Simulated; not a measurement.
All-electron atom: O4+ in [He] 2s2. All-electron calculation, scalar-relativistic Kohn-Sham, r2SCAN, spin-polarised, spherical densities, finite nucleus; meta-GGA in the generalised Kohn-Sham scheme; Fermi nuclear charge, rms radius 2.6991 fm. Program: a radial shooting solver on a logarithmic mesh with Libxc functionals.

Radial electron density D(r) = 4 pi r^2 rho(r):

| r (bohr) | D(r) (e/bohr) |
|---|---|
| 0.01134 | 0.4383 |
| 0.01249 | 0.5213 |
| 0.01385 | 0.6278 |
| 0.01525 | 0.7436 |
| 0.01679 | 0.8788 |
| 0.01863 | 1.050 |
| 0.0205 | 1.235 |
| 0.02275 | 1.466 |
| 0.02504 | 1.712 |
| 0.02757 | 1.992 |
| 0.03059 | 2.336 |
| 0.03367 | 2.693 |
| 0.03706 | 3.090 |
| 0.04113 | 3.565 |
| 0.04527 | 4.042 |
| 0.04983 | 4.553 |
| 0.05529 | 5.136 |
| 0.06086 | 5.693 |
| 0.067 | 6.255 |
| 0.07434 | 6.851 |
| 0.08183 | 7.367 |
| 0.09007 | 7.829 |
| 0.09995 | 8.238 |
| 0.11 | 8.506 |
| 0.1211 | 8.644 |
| 0.1344 | 8.622 |
| 0.1479 | 8.430 |
| 0.1641 | 8.029 |
| 0.1807 | 7.490 |
| 0.1989 | 6.810 |
| 0.2207 | 5.952 |
| 0.2429 | 5.100 |
| 0.2674 | 4.245 |
| 0.2967 | 3.381 |
| 0.3266 | 2.700 |
| 0.3595 | 2.173 |
| 0.3989 | 1.808 |
| 0.4391 | 1.662 |
| 0.4833 | 1.678 |
| 0.5363 | 1.829 |
| 0.5903 | 2.032 |
| 0.6498 | 2.233 |
| 0.721 | 2.381 |
| 0.7936 | 2.410 |
| 0.8736 | 2.316 |
| 0.9694 | 2.080 |
| 1.067 | 1.767 |
| 1.184 | 1.376 |
| 1.303 | 1.015 |
| 1.435 | 0.6942 |
| 1.592 | 0.4194 |
| 1.752 | 0.2400 |
| 1.929 | 0.1247 |
| 2.14 | 0.05450 |
| 2.356 | 0.02252 |
| 2.593 | 0.008212 |
| 2.877 | 0.002360 |
| 3.167 | 0.0006391 |

D(r) has 2 maxima, at r = 0.126, 0.775 bohr, and minima at 0.457 bohr, inside which lie 2.07 electrons.

Time and hardware: the run behind this took 0.12 s (wall time) on one thread (processor not recorded).
